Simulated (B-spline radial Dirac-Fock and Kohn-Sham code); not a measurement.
Compton profile of Mt

System: atomic meitnerium in the configuration 1s2 2s2 2p6 3s2 3p6 3d10 4s2 4p6 4d10 4f14 5s2 5p6 5d10 5f14 6s2 6p6 6d7 7s1 7p1 (not the ground configuration).

Method: the impulse approximation on Dirac-Fock orbitals of the configuration average with a finite nucleus. Computed with a radial B-spline solver. pz is in atomic units of momentum; subshell profiles are per electron, for a selection of subshells; open shells are spread over both j values by their weights.

```tsv
pz	J total	J 4s1/2	J 4d3/2	J 6d5/2	J 7p3/2
0	12.73	0.0858	0.0450	0.346	1.33
0.1	12.64	0.0858	0.0450	0.346	1.31
0.2	12.33	0.0857	0.0450	0.346	1.15
0.3	11.80	0.0855	0.0450	0.346	0.817
0.4	11.23	0.0853	0.0450	0.344	0.477
0.5	10.74	0.0849	0.0450	0.339	0.242
0.6	10.35	0.0846	0.0450	0.330	0.112
0.8	9.693	0.0836	0.0450	0.298	0.0245
1	9.046	0.0824	0.0450	0.250	0.0122
1.2	8.357	0.0809	0.0450	0.198	0.0118
1.4	7.673	0.0792	0.0450	0.148	0.0109
1.6	7.049	0.0773	0.0450	0.106	0.00886
1.8	6.515	0.0752	0.0450	0.0734	0.00652
2	6.078	0.0729	0.0450	0.0492	0.00446
2.5	5.317	0.0666	0.0449	0.0170	0.00152
3	4.796	0.0596	0.0448	0.00733	0.000755
4	3.845	0.0453	0.0443	0.00555	0.000656
5	2.972	0.0323	0.0429	0.00437	0.000385
7	1.945	0.0155	0.0366	0.00111	8.53e-05
10	1.309	0.00955	0.0214	0.000471	6.19e-05
15	0.7044	0.00746	0.00482	0.000180	1.01e-05
20	0.4122	0.00268	0.00205	4.49e-05	8.29e-06
30	0.1724	0.000937	0.00160	3.30e-05	1.40e-06
40	0.08600	0.000646	0.000689	1.36e-05	< 1e-6
60	0.02936	8.27e-05	9.09e-05	1.52e-06	< 1e-6
100	0.007612	2.67e-05	3.18e-06	< 1e-6	< 1e-6
```

J(0) = 12.73. The 6d5/2 subshell gives the largest part, 11 %.

Mean momentum ⟨p⟩ by subshell (a.u.): 1s1/2 163, 2s1/2 57.5, 2p1/2 73.4, 2p3/2 50.6, 3s1/2 27.1, 3p1/2 32.2, 3p3/2 25.5, 3d3/2 30.5, 3d5/2 28.9, 4s1/2 14.6, 4p1/2 16.5, 4p3/2 13.8, 4d3/2 15.6, 4d5/2 14.9, 4f5/2 16.7, 4f7/2 16.4, 5s1/2 7.78, 5p1/2 8.44, 5p3/2 7.14, 5d3/2 7.49, 5d5/2 7.16, 5f5/2 6.70, 5f7/2 6.53, 6s1/2 3.54, 6p1/2 3.65, 6p3/2 2.85, 6d3/2 2.31, 6d5/2 2.11, 7s1/2 1.05, 7p1/2 0.807, 7p3/2 0.554.
